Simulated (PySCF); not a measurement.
Ground-state electric properties of a mixed set of molecules.

All values: wB97X-D/def2-SVPD (PySCF) at GFN2-xTB geometries, gas phase, one conformer each. Core orbitals are frozen in the response; Δα² is half the sum of the squared differences of the principal polarisabilities.

(1) Rank by HOMO energy, highest first.
A. `N#C[C@@H]1[SiH2][SiH2]C[C@H]1F`
B. `C=Nc1ccccc1N`
C. `C/C([SiH3])=P\P`
D. `C[C@@H]1[SiH2][C@@H](F)[Si@H]1C#N`

(2) Rank by HOMO–LUMO gap, lowest first.
A. `C[C@@H]1[SiH2][C@H](F)[Si@@H]1C#N`
B. `N#C[C@@H]1[SiH2][SiH2]C[C@H]1F`
C. `C=Nc1ccccc1N`
D. `P(=C(\[SiH3])C)/P`

(3) Rank by mean static polarisability, lowest first.
A. `C/C([SiH3])=P\P`
B. `C=Nc1ccccc1N`
C. `N#C[C@@H]1C[SiH2][SiH2][C@H]1F`

Answers

(1) B (-7.49 eV), C (-9.07 eV), D (-9.99 eV), A (-10.15 eV).

(2) C (8.01 eV), D (8.66 eV), A (10.49 eV), B (11.26 eV).

(3) C (14.88 Å³), B (15.13 Å³), A (15.86 Å³).

All values together:

| SMILES | formula | μ (D) | HOMO (eV) | LUMO (eV) | α (Å³) | Δα (Å³) | electrons | α per electron (Å³) |
| --- | --- | --- | --- | --- | --- | --- | --- | --- |
| N#C[C@@H]1[SiH2][SiH2]C[C@H]1F | C4H8FNSi2 | 2.57 | -10.15 | 1.11 | 14.96 | 2.30 | 76 | 0.197 |
| N#C[C@@H]1C[SiH2][SiH2][C@@H]1F | C4H8FNSi2 | 4.90 | -10.24 | 1.03 | 15.20 | 5.03 | 76 | 0.200 |
| C=Nc1ccccc1N | C7H8N2 | 0.51 | -7.49 | 0.51 | 15.13 | 10.26 | 64 | 0.236 |
| N#C[C@@H]1C[SiH2][SiH2][C@H]1F | C4H8FNSi2 | 2.35 | -10.08 | 1.12 | 14.88 | 1.02 | 76 | 0.196 |
| C[C@@H]1[SiH2][C@@H](F)[Si@H]1C#N | C4H8FNSi2 | 5.24 | -9.99 | 0.46 | 14.79 | 3.92 | 76 | 0.195 |
| C/C([SiH3])=P\P | C2H8P2Si | 2.15 | -9.07 | -0.41 | 15.86 | 8.67 | 64 | 0.248 |
| C[C@@H]1[SiH2][C@H](F)[Si@@H]1C#N | C4H8FNSi2 | 5.09 | -9.98 | 0.51 | 14.71 | 3.05 | 76 | 0.193 |

Conformers: `[N:1]#[C:2][C@@H:3]1[SiH2:4][SiH2:5][CH2:6][C@H:7]1[F:8]` with C2–C3–Si4–Si5 -94°, C3–Si4–Si5–C6 1°, Si4–Si5–C6–C7 -28°, Si5–C6–C7–F8 -64°; `[N:1]#[C:2][C@@H:3]1[CH2:4][SiH2:5][SiH2:6][C@@H:7]1[F:8]` with C2–C3–C4–Si5 -174°, C3–C4–Si5–Si6 24°, C4–Si5–Si6–C7 3°, Si5–Si6–C7–F8 89°; `[CH2:1]=[N:2][c:3]1[cH:4][cH:5][cH:6][cH:7][c:8]1[NH2:9]` with C1–N2–C3–C4 -34°; `[N:1]#[C:2][C@@H:3]1[CH2:4][SiH2:5][SiH2:6][C@H:7]1[F:8]` with C2–C3–C4–Si5 -71°, C3–C4–Si5–Si6 -26°, C4–Si5–Si6–C7 0°, Si5–Si6–C7–F8 -92°; `[CH3:1][C@@H:2]1[SiH2:3][C@@H:4]([F:5])[Si@H:6]1[C:7]#[N:8]` with C1–C2–Si3–C4 -111°, C2–Si3–C4–F5 -130°, Si3–C4–Si6–C7 -103°, C1–C2–Si6–C4 111°; `[CH3:1]/[C:2]([SiH3:3])=[P:4]\[PH2:5]` with C2–P4–P5–H 48° and -44°; `[CH3:1][C@@H:2]1[SiH2:3][C@H:4]([F:5])[Si@@H:6]1[C:7]#[N:8]` with C1–C2–Si3–C4 -138°, C2–Si3–C4–F5 136°, Si3–C4–Si6–C7 95°, C1–C2–Si6–C4 138°.

Q: How closely does the mean polarisability follow the number of electrons in this set?

A: The correlation coefficient is -0.74; α per electron runs from 0.193 to 0.248 Å³.

Time and hardware: 7 timed runs behind this (TDDFT wB97X-D/def2-SVPD; inputs of 13 to 17 atoms) took 62 s to 2.1 min of wall time each (median 1.8 min), on one thread of various Arm Neoverse and Intel Xeon processors (where recorded). Some hosts were shared with other jobs.
